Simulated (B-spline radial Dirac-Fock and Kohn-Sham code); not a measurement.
## Binding energies of Np¹¹⁺

System: Np¹¹⁺, 1s2 2s2 2p6 3s2 3p6 3d10 4s2 4p6 4d10 4f14 5s2 5p6 5d10 6s2 6p2; nuclear rms radius 5.7436 fm (A = 237).

The run's input, task.json:

```json
{"items": [{
  "Z": 93,
  "q": 11,
  "cfg": [[1, 0, 2], [2, 0, 2], [2, 1, 6], [3, 0, 2], [3, 1, 6], [3, 2, 10], [4, 0, 2], [4, 1, 6], [4, 2, 10], [4, 3, 14], [5, 0, 2], [5, 1, 6], [5, 2, 10], [6, 0, 2], [6, 1, 2]],
  "A": 237,
  "rrms": 5.7436,
  "do": ["binding"]
}]}
```

Command: `python xray_run.py task.json out`

Model: multi-electron Dirac-Fock with separately optimised hole states, Breit and Lamb-shift corrections added in first order. Program: a radial B-spline solver. Correlation energy is missing from these numbers. Energies are counted from the vacuum level.

All terms are in eV, carry their sign (relaxation lowers the binding energy) and add up to the binding energy; ⟨r⟩ is the mean radius of the orbital in the initial state.

```
subshell  −ε (Koopmans)  relaxation    Gaunt  retardation  self-energy  vacuum polarisation  binding energy  ⟨r⟩ (bohr)
      1s       119714.0     -100.02  -551.76        53.39      -356.60                90.51        118849.6       0.013
      2s        22783.0      -57.64   -67.40         5.25       -58.67                14.38         22618.9       0.056
   2p1/2        21956.5      -63.57  -113.66        10.79        -5.40                 1.74         21786.4       0.045
   2p3/2        17913.1      -57.26   -71.67        17.16        -5.37                -0.43         17795.6       0.055
      3s         5988.0      -30.30   -13.35         1.04       -13.78                 3.36          5934.9       0.145
   3p1/2         5612.7      -31.94   -22.55         1.74        -1.60                 0.45          5558.8       0.136
   3p3/2         4668.9      -28.50   -13.73         3.47        -1.41                -0.14          4628.6       0.154
   3d3/2         4079.3      -32.23   -10.03         0.98         0.90                -0.15          4038.7       0.133
   3d5/2         3890.4      -31.10    -7.03         1.07         0.42                -0.14          3853.6       0.139
      4s         1710.3      -11.60    -3.06         0.24        -3.66                 0.90          1693.1       0.314
   4p1/2         1539.4      -11.79    -5.28         0.39        -0.34                 0.11          1522.5       0.313
   4p3/2         1288.6      -10.07    -2.89         0.83        -0.29                -0.05          1276.1       0.348
   4d3/2         1016.0      -10.35    -1.64         0.13         0.28                -0.05          1004.4       0.344
   4d5/2          969.7       -9.85    -0.92         0.16         0.17                -0.05           959.2       0.355
   4f5/2          610.2      -10.70     0.09        -0.10         0.25                -0.04           599.7       0.344
   4f7/2          598.2      -10.43     0.42        -0.09         0.21                -0.04           588.3       0.349
      5s          526.9       -2.82    -0.68         0.05        -0.90                 0.22           522.7       0.653
   5p1/2          456.7       -2.72    -1.15         0.08        -0.05                 0.02           452.8       0.678
   5p3/2          395.5       -2.15    -0.57         0.19        -0.04                -0.02           392.9       0.749
   5d3/2          287.7       -1.84    -0.21         0.01         0.09                -0.02           285.7       0.820
   5d5/2          278.1       -1.69    -0.07         0.02         0.06                -0.02           276.4       0.844
      6s          203.2       -0.39    -0.18         0.01        -0.25                 0.06           202.5       1.299
      6p          169.6       -0.26    -0.20         0.04        -0.01                 0.00           169.2       1.502
```

For the deepest level, K (1s), the Breit terms make up -0.419 % of the binding energy, QED -0.224 % and orbital relaxation -0.084 %.

Spin-orbit splittings: 2p 3990.8 eV, 3p 930.2 eV, 3d 185.1 eV, 4p 246.4 eV, 4d 45.18 eV, 4f 11.47 eV, 5p 59.96 eV, 5d 9.32 eV.

Going to the tabulated ground configuration of the next ion removes an electron from P2,3 (6p), computed at 169.2 eV. NIST lists 179 ± 2.5 eV as the ionisation energy of this species (theoretical), +9.80 eV from the computed value. Where a p, d or f shell is open in either ion the computed value averages over both j values and all terms, while the table refers to the lowest levels; that difference holds spin-orbit splitting (largest in heavy or highly charged ions), term energies where several electrons share open shells, and correlation, and it can reach 10 % or more.
